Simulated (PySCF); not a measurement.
From results back to the method.

C2H4N2Si2.
InChI=1S/C2H4N2Si2/c3-1-5-6-2-4/h5-6H2

The closed-shell ground state was solved 6 times with PySCF (density fitting, gas phase), always with PBE0, in these basis sets: 6-31G, 6-31G*, STO-3G, def2-SVPD, def2-TZVPD and pcSseg-0. Isolated species at its PBE0-D3(BJ)/def2-SVP geometry (one conformer only).

```
row  total energy (Eh)  HOMO (eV)  LUMO (eV)  dipole (D)
  P          -766.2961      -9.25      -1.40        5.52
  Q          -765.4880      -9.57      -1.25        5.80
  R          -766.7009      -9.22      -1.47        5.50
  S          -766.5708      -9.07      -1.10        5.27
  T          -757.5664      -7.06       3.09        5.33
  U          -766.4516      -9.21      -0.99        5.49
```

Task: Which basis belongs to which row?

Result: P = def2-SVPD, Q = pcSseg-0, R = def2-TZVPD, S = 6-31G*, T = STO-3G, U = 6-31G. From the lowest total energy up: def2-TZVPD (270 functions) 0 eV; 6-31G* (100 functions) +3.54 eV; 6-31G (70 functions) +6.78 eV; def2-SVPD (160 functions) +11.01 eV; pcSseg-0 (70 functions) +33.00 eV; STO-3G (42 functions) +248.56 eV.

Conformer computed: `[N:1]#[C:2][SiH2:3][SiH2:4][C:5]#[N:6]`: C2–Si3–Si4–C5 -65°.

Wall times with 10 atoms in the input: PBE0/STO-3G NMR shielding, 3.2 s; PBE0/pcSseg-0 NMR shielding, 5.3 s; PBE0/6-31G NMR shielding, 6.4 s; TDDFT PBE0/6-31G*, 11 s; TDDFT PBE0/def2-TZVPD, 67 s; TDDFT PBE0/def2-SVPD, 2.4 min. They ran on one thread of Arm Neoverse V1. The times give a sense of scale, and aren't a controlled comparison. The hosts were shared with other jobs.
